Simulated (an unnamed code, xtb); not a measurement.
Energy difference R1 → P1, each structure at its B3LYP-D3(BJ)/def2-TZVP stationary point, reached from a drawn start; harmonic modes at that level show minima.
R1, ClGeH7OSi (SMILES Cl.[SiH3][O][GeH3]) (charge 0, multiplicity 1):
```xyz
11

Si     1.630    -0.170    -0.221
O      0.039     0.067     0.157
Ge    -1.484    -0.265    -0.756
H      1.985     0.594    -1.441
H      2.428     0.301     0.928
H      1.888    -1.608    -0.471
H     -1.527    -1.774    -1.036
H     -2.601     0.199     0.179
H     -1.419     0.548    -2.058
Cl    -0.637     1.313     2.934
H     -0.304     0.794     1.784
```
P1, ClGeH7OSi (SMILES O[SiH3].[Cl][GeH3]) (charge 0, multiplicity 1):
```xyz
11

Cl    -0.6322    -2.3457     0.4163
Ge    -2.0890    -0.7972    -0.1328
H     -3.3138    -1.5618    -0.6477
H     -1.4316     0.0478    -1.2244
H     -2.3864    -0.0087     1.1425
Si     1.8489     1.0250    -0.1570
O      0.8522     0.4817     1.0419
H      1.8676     2.4967    -0.0360
H      1.3405     0.6444    -1.4992
H      3.2251     0.4894    -0.0174
H      0.7186    -0.4715     1.1138
```

P less R. No zero-point or thermal terms; no spin–orbit coupling. One arrangement of each flexible species, with no search for the lowest. No counterpoise correction.

Cores are frozen in the correlated methods. In cc and def2 sets filled d and f shells under p-block atoms count as core.

The values were computed with the unnamed code (Gaussian basis) for Hartree–Fock, density functionals and correlated methods; xtb for the GFN methods. Each number belongs to the level named beside it.

### Question
One of these levels gives -8.09 kcal/mol for the reaction energy. Which?
(A) PBE/def2-TZVPPD
(B) MP2/def2-SVPD
(C) GFN2-xTB
(D) B2PLYP/def2-TZVPPD

### Answer
A, PBE/def2-TZVPPD. The others give -14.86 (GFN2-xTB), -6.32 (B2PLYP/def2-TZVPPD), -3.96 (MP2/def2-SVPD)

The unnamed code is a program for electronic structure.
